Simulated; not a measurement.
Reactions of C2H7BBrN, SMILES `CCB(N)Br`.

Gas-phase electronic energies from the program, PBE0-D4/def2-TZVP geometries. CBS: MP2 limit from def2 TZ/QZ plus the TZ coupled-cluster correction, frozen cores. This one scheme is used for every species, atoms too. For atomizations the MP2-based limit and the directly extrapolated one differ by several kJ/mol either way, and by 10 to 25 for some Ge, Se and Sn compounds, so smaller differences from it don't rank the levels. Open shells (•) are unrestricted, without spin–orbit coupling. Spin–orbit coupling would lower the free atoms: a little for B, C; clearly for Br. Bonds to Br are less sure, by a few kJ/mol each and by 10 to 20 or more in all where they break to atoms, as the def2 sets lack core-valence functions. Scalar relativity is left out up to krypton. Each species was taken in one conformer, which may not be the lowest.

(1) Order these by ΔE at CCSD(T)/CBS, lowest first. (Estimate.)
A. `CCB(N)Br` + CH₄ → `CCB(C)N` + HBr
B. `CCB(N)Br` + H₂S → `CCB(S)Br` + NH₃
C. `CCB(N)Br` + HCl → `NB(Cl)Br` + `CC`
D. `CCB(N)Br` + H–F → `CCB(N)F` + HBr
E. `CCB(N)Br` → `CC[B]N`• + Br•
F. `CCB(N)Br` + H₂ → `NBBr` + `CC`
G. `CCB(N)Br` + `OB(O)S` → `CCSB(O)O` + `NBBr`
H. `CCB(N)Br` → B• + Br• + 2 C• + 7 H• + N•

Largest T1 diagnostic: 0.014, for B•.

Answers

(1) C (-72.6 kJ/mol), D (-43.5 kJ/mol), F (-19.3 kJ/mol), G (+38.5 kJ/mol), B (+48.4 kJ/mol), A (+95.1 kJ/mol), E (+477.3 kJ/mol), H (+4600.7 kJ/mol).

Wall times of runs on species here (2 to 15 atoms): PBE0-D4/def2-TZVP relaxation (17 runs), 0.15 to 47 s each on 2 to 4 threads, plus one NVIDIA H100 GPU for one of the runs; PBE0-D4/def2-TZVP vibrational analysis (16 runs), 0.15 s to 3.9 min each on 2 to 4 threads. They ran on various AMD EPYC, Arm Neoverse and Intel Xeon processors (where recorded). Some hosts and some GPUs were shared, and the program was a development build.
